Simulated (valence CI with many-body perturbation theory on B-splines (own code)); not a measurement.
Og105+: electric-dipole lines

Method: relativistic CI+MBPT: three valence electrons over a frozen Dirac-Fock core [Ne], a basis of 11 s, 11 p, 9 d, 7 f, 5 g, 2 h, 1 i functions for each j, with the one-electron correlation potential Σ1, the two-electron term Σ2, the three-electron term Σ3, Breit, model QED; selected CI, second order for the rest (own B-spline code, finite nucleus).

The last digits are not significant, and no measured levels were compared; by estimate large intervals hold to a few tenths of a per cent, small ones and those within an open d or f shell to about a per cent. The start configuration was taken from a lighter ion of the sequence.

Lines 51 to 100 of 267 in falling wavelength, among levels below 84017 × 10³ cm⁻¹, chosen from the strongest by gf and those to the six lowest levels. Wavelengths and rates use the calculated energies. Electric multipoles are in the length gauge, E1 and E2 with the static RPA response of the core. Weak lines are less certain than strong ones. Lines between different terms over intervals too small for the method are left out, as are lines whose strength nearly cancels. The highest levels of a list are the least certain.

Levels are named by their leading jj configuration (3d3/2^4 stands for four electrons in 3d with j = 3/2), which in mixed levels can hold well under half, so a name can repeat and another be missing. Letters in brackets count levels of one name in rising energy.

| λ vac (Å) | Upper | Lower | A (s⁻¹) | log gf | Branch % |
| --- | --- | --- | --- | --- | --- |
| 11.46 | (3s 3d3/2 3d5/2) J=5/2 [b] | (3s 3p3/2 3d3/2) J=3/2 [b] | 2.37e+12 | -0.55 | 0.6 |
| 11.40 | (3p1/2 3d3/2 3d5/2) J=5/2 [a] | (3p1/2 3p3/2 3d3/2) J=3/2 [a] | 2.38e+12 | -0.56 | 17.3 |
| 11.38 | (3s 3p3/2 3d5/2) J=1/2 | (3s 3p3/2^2) J=1/2 | 3.56e+12 | -0.86 | 5.5 |
| 11.37 | (3s 3d3/2 3d5/2) J=5/2 [a] | (3s 3p3/2 3d3/2) J=5/2 [a] | 5.43e+11 | -1.20 | 0.2 |
| 11.35 | (3p1/2 3d3/2 3d5/2) J=9/2 | (3p1/2 3p3/2 3d3/2) J=7/2 | 4.10e+12 | -0.10 | 86.4 |
| 11.35 | (3p1/2 3p3/2 3d5/2) J=1/2 | (3p1/2 3p3/2^2) J=1/2 | 4.20e+12 | -0.79 | 4.6 |
| 11.34 | (3p1/2 3d3/2 3d5/2) J=3/2 | (3p1/2 3p3/2 3d3/2) J=1/2 [a] | 1.53e+12 | -0.93 | 17.4 |
| 11.33 | (3p1/2 3p3/2 3d5/2) J=5/2 [a] | (3p1/2 3p3/2^2) J=5/2 | 2.52e+12 | -0.54 | 1.8 |
| 11.33 | (3s 3p3/2 3d5/2) J=5/2 [a] | (3s 3p3/2^2) J=5/2 | 3.37e+12 | -0.41 | 6.1 |
| 11.32 | (3s 3p1/2 3d5/2) J=5/2 [b] | (3s 3p1/2 3p3/2) J=3/2 [b] | 3.05e+12 | -0.45 | 63.5 |
| 11.30 | (3s 3d3/2 3d5/2) J=7/2 [a] | (3s 3p3/2 3d3/2) J=5/2 [a] | 4.61e+12 | -0.15 | 1.4 |
| 11.30 | (3p1/2 3d3/2 3d5/2) J=7/2 | (3p1/2 3p3/2 3d3/2) J=5/2 [a] | 3.04e+12 | -0.33 | 52.4 |
| 11.29 | (3s 3d3/2 3d5/2) J=3/2 [b] | (3s 3p3/2 3d3/2) J=3/2 [b] | 2.27e+12 | -0.76 | 0.5 |
| 11.28 | (3s 3p1/2 3d5/2) J=3/2 | (3s 3p1/2 3p3/2) J=3/2 [b] | 8.59e+11 | -1.18 | 10.2 |
| 11.28 | (3p1/2 3d3/2 3d5/2) J=5/2 [b] | (3p1/2 3p3/2 3d3/2) J=3/2 [b] | 2.61e+12 | -0.52 | 0.9 |
| 11.27 | (3p1/2 3d3/2 3d5/2) J=3/2 | (3p1/2 3p3/2 3d3/2) J=3/2 [a] | 2.57e+12 | -0.71 | 29.2 |
| 11.27 | (3p1/2^2 3d5/2) J=5/2 | (3p1/2^2 3p3/2) J=3/2 | 2.65e+12 | -0.52 | 55.9 |
| 11.27 | (3s 3p3/2 3d5/2) J=5/2 [b] | (3s 3p3/2^2) J=3/2 | 7.27e+12 | -0.08 | 2.2 |
| 11.26 | (3p1/2 3d3/2 3d5/2) J=1/2 | (3p1/2 3p3/2 3d3/2) J=1/2 [a] | 3.78e+12 | -0.84 | 68.6 |
| 11.26 | (3p1/2 3p3/2 3d5/2) J=3/2 [b] | (3p1/2 3p3/2^2) J=1/2 | 3.36e+12 | -0.59 | 1.7 |
| 11.24 | (3p1/2 3d3/2 3d5/2) J=5/2 [a] | (3p1/2 3p3/2 3d3/2) J=5/2 [a] | 1.69e+12 | -0.72 | 12.3 |
| 11.23 | (3s 3d3/2 3d5/2) J=5/2 [a] | (3s 3p3/2 3d3/2) J=3/2 [a] | 3.76e+12 | -0.37 | 1.5 |
| 11.22 | (3s^2 3d5/2) J=5/2 | (3s^2 3p3/2) J=3/2 | 4.72e+12 | -0.27 | 99.9 |
| 11.21 | (3p1/2 3p3/2 3d5/2) J=5/2 [b] | (3p1/2 3p3/2^2) J=3/2 | 6.68e+12 | -0.12 | 2.9 |
| 11.21 | (3s 3p1/2 3d5/2) J=7/2 | (3s 3p1/2 3p3/2) J=5/2 | 4.20e+12 | -0.20 | 99.0 |
| 11.19 | (3s 3p3/2 3d5/2) J=7/2 [a] | (3s 3p3/2^2) J=5/2 | 5.67e+12 | -0.07 | 53.5 |
| 11.18 | (3s 3p3/2 3d5/2) J=3/2 [b] | (3s 3p3/2^2) J=1/2 | 3.71e+12 | -0.56 | 1.0 |
| 11.17 | (3s 3p1/2 3d5/2) J=5/2 [a] | (3s 3p1/2 3p3/2) J=3/2 [a] | 4.45e+12 | -0.30 | 95.2 |
| 11.13 | (3p1/2 3p3/2 3d5/2) J=7/2 [b] | (3p1/2 3p3/2^2) J=5/2 | 5.78e+12 | -0.07 | 5.6 |
| 11.13 | (3s 3d3/2 3d5/2) J=3/2 [a] | (3s 3p3/2 3d3/2) J=1/2 [a] | 3.28e+12 | -0.61 | 1.3 |
| 11.09 | (3s 3d3/2 3d5/2) J=3/2 [a] | (3s 3p3/2 3d3/2) J=3/2 [a] | 1.11e+12 | -1.09 | 0.5 |
| 11.02 | (3s 3d3/2 3d5/2) J=9/2 | (3s 3p3/2 3d3/2) J=7/2 | 4.35e+12 | -0.10 | 1.1 |
| 11.00 | (3s 3p1/2 3d5/2) J=5/2 [b] | (3s 3p1/2 3p3/2) J=5/2 | 7.75e+11 | -1.07 | 16.1 |
| 10.99 | (3p1/2^2 3d5/2) J=5/2 | (3s 3p1/2 3d3/2) J=3/2 [a] | 9.87e+11 | -0.97 | 20.8 |
| 10.96 | (3s 3p1/2 3d5/2) J=3/2 | (3s 3p1/2 3p3/2) J=5/2 | 7.90e+10 | -2.25 | 0.9 |
| 10.89 | (3s 3d3/2 3d5/2) J=5/2 [b] | (3s 3p3/2 3d3/2) J=5/2 [a] | 6.49e+11 | -1.16 | 0.2 |
| 10.87 | (3s 3d3/2 3d5/2) J=7/2 [b] | (3s 3p3/2 3d3/2) J=7/2 | 6.85e+11 | -1.01 | 0.2 |
| 10.82 | (3s 3p3/2 3d5/2) J=7/2 [b] | (3s 3p3/2^2) J=5/2 | 1.89e+12 | -0.58 | 0.5 |
| 10.68 | (3s 3p1/2 3d5/2) J=5/2 [b] | (3s 3p1/2 3p3/2) J=3/2 [a] | 6.25e+09 | -3.19 | 0.1 |
| 10.64 | (3s 3p1/2 3d5/2) J=3/2 | (3s 3p1/2 3p3/2) J=3/2 [a] | 3.12e+11 | -1.67 | 3.7 |
| 3.258 | (3s^2 3p3/2) J=3/2 | (3s 3p1/2^2) J=1/2 | 2.89e+11 | -2.73 | 46.5 |
| 2.826 | (3s 3p1/2 3p3/2) J=3/2 [a] | (3s^2 3p1/2) J=1/2 | 3.87e+12 | -1.73 | 93.2 |
| 2.824 | (3s 3p3/2 3d3/2) J=5/2 [a] | (3s^2 3d3/2) J=3/2 | 1.96e+13 | -0.85 | 4.5 |
| 2.818 | (3p1/2 3p3/2 3d5/2) J=7/2 [a] | (3s 3p1/2 3d5/2) J=5/2 [b] | 1.61e+13 | -0.81 | 7.0 |
| 2.818 | (3s 3p3/2 3d5/2) J=5/2 [a] | (3s^2 3d5/2) J=5/2 | 4.93e+13 | -0.45 | 89.6 |
| 2.812 | (3s 3p3/2^2) J=5/2 | (3s^2 3p3/2) J=3/2 | 9.26e+13 | -0.18 | 98.8 |
| 2.808 | (3p1/2 3p3/2^2) J=3/2 | (3s 3p1/2 3p3/2) J=1/2 | 1.61e+14 | -0.12 | 39.7 |
| 2.808 | (3p1/2 3p3/2 3d5/2) J=3/2 [a] | (3s 3p1/2 3d5/2) J=3/2 | 1.20e+14 | -0.25 | 63.8 |
| 2.805 | (3p1/2 3p3/2 3d5/2) J=7/2 [a] | (3s 3p1/2 3d5/2) J=7/2 | 1.81e+13 | -0.77 | 7.9 |
| 2.802 | (3s 3p3/2 3d5/2) J=3/2 [a] | (3s^2 3d5/2) J=5/2 | 3.17e+13 | -0.83 | 80.5 |

The calculation behind this needed 1.8 min of wall time on one thread of Arm Neoverse V1. The host was shared, so the time is rough.
